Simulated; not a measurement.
One geometry of CH6BNSi, several functionals.

```yaml
crystal:
  periodic: [false, false, false]
  atoms:
    - {symbol: N, position_ang: [-0.511979, 1.055925, 0.316640]}
    - {symbol: C, position_ang: [0.721804, 0.234667, 0.307348]}
    - {symbol: B, position_ang: [-0.676502, -0.483333, 0.600745]}
    - {symbol: Si, position_ang: [0.304906, -1.026593, -0.985577]}
    - {symbol: H, position_ang: [-0.794336, 1.530687, -0.533309]}
    - {symbol: H, position_ang: [-0.619176, 1.654194, 1.126075]}
    - {symbol: H, position_ang: [1.559375, 0.594998, 0.889460]}
    - {symbol: H, position_ang: [-1.238632, -0.853061, 1.581760]}
    - {symbol: H, position_ang: [0.137837, -0.554546, -2.393364]}
    - {symbol: H, position_ang: [1.199802, -2.204139, -0.906879]}
basis:
  gaussian: {orbitals: def2-TZVPP}
hamiltonian: {xc: pbe0, dispersion: d4}
output: {orbitals: {seedname: orbitals}}
```

```sh
$ dft run in.yaml --threads 2 --pin off --events-out ev --progress --plain --max-ram 4352MiB
```

It prints (some lines left out):

```
Functional definition: PBE0
1149 factors; their error is unknown
mean field evaluation 1: about -11162.8888 eV, gradient 5.9e1 eV
mean field evaluation 2: about -11151.3650 eV, gradient 8.8e1 eV
mean field evaluation 4: about -11171.1203 eV, gradient 3.0e0 eV
mean field evaluation 8: about -11171.1453 eV, gradient 4.8e-2 eV
mean field evaluation 16: about -11171.1614 eV, gradient 3.1e-5 eV
mean field -11171.16136292 eV, -410.5326080021 hartree, gradient 3.1e-5 eV, S^2 0.000000; 0 other end points of the search recorded, 0 dependent functions left out
reference -11171.16139545 eV, -410.5326091978 hartree; 19, 19 occupied and 200, 200 virtual orbitals, 1149 factors
Total energy: -11171.32334072 eV, -410.5385605766 hartree
```

Run time 2.8 s (2 threads of an AMD EPYC 7B13 on a shared host); peak host memory 0.44 GiB.

With the line `hamiltonian: {xc: {name: r2SCAN0}, dispersion: d4}` (abridged; 4.5 s):

```
Functional definition: r2SCAN0
mean field evaluation 16: about -11175.3411 eV, gradient 3.3e-5 eV
mean field -11175.34107660 eV, -410.6862096466 hartree, gradient 3.3e-5 eV, S^2 0.000000
Total energy: -11175.39410684 eV, -410.6881584724 hartree
```

With the line `hamiltonian: {xc: pbe, dispersion: d4}` and forces (abridged; 2.6 s):

```
Functional definition: PBE
mean field evaluation 16: about -11169.9331 eV, gradient 5.4e-4 eV
mean field -11169.93312125 eV, -410.4874709535 hartree, gradient 3.0e-5 eV, S^2 0.000000
Total energy: -11170.12779072 eV, -410.4946249245 hartree
Atom 0 force    -0.068254    -0.039204     0.032799 eV/Å
Atom 1 force     0.249236    -0.022962    -0.021375 eV/Å
Atom 2 force    -0.185081    -0.160113     0.070612 eV/Å
Atom 3 force    -0.052988    -0.175866    -0.145385 eV/Å
Atom 4 force    -0.117756     0.185081    -0.309423 eV/Å
Atom 5 force    -0.048965     0.234258     0.279320 eV/Å
Atom 6 force     0.195133     0.078209     0.128801 eV/Å
Atom 7 force    -0.058762    -0.047560     0.098954 eV/Å
Atom 8 force    -0.015102     0.063254    -0.152356 eV/Å
Atom 9 force     0.102539    -0.115097     0.018052 eV/Å
Dipole moment:    -0.044770     0.699564     0.090652 e Å
```

With the line `hamiltonian: {xc: {name: BHLYP}, dispersion: d4}` (abridged; 2.8 s):

```
Functional definition: BHLYP
mean field evaluation 16: about -11176.3468 eV, gradient 2.4e-5 eV
mean field -11176.34681920 eV, -410.7231700058 hartree, gradient 2.4e-5 eV, S^2 0.000000
Total energy: -11176.58293152 eV, -410.7318469733 hartree
```

The same input with `hamiltonian: {xc: {name: r2SCANh}, dispersion: d4}` (abridged; 4.4 s):

```
Functional definition: r2SCANh
mean field evaluation 16: about -11175.5776 eV, gradient 5.1e-5 eV
mean field -11175.57755543 eV, -410.6949000834 hartree, gradient 5.8e-6 eV, S^2 0.000000
Total energy: -11175.62542671 eV, -410.6966593205 hartree
```

The same input with `hamiltonian: {xc: {name: revPBE}, dispersion: d4}` (abridged; 2.1 s):

```
Functional definition: revPBE
mean field evaluation 16: about -11175.9111 eV, gradient 3.2e-4 eV
mean field -11175.91108911 eV, -410.7071572201 hartree, gradient 2.0e-5 eV, S^2 0.000000
Total energy: -11176.54293925 eV, -410.7303772846 hartree
```
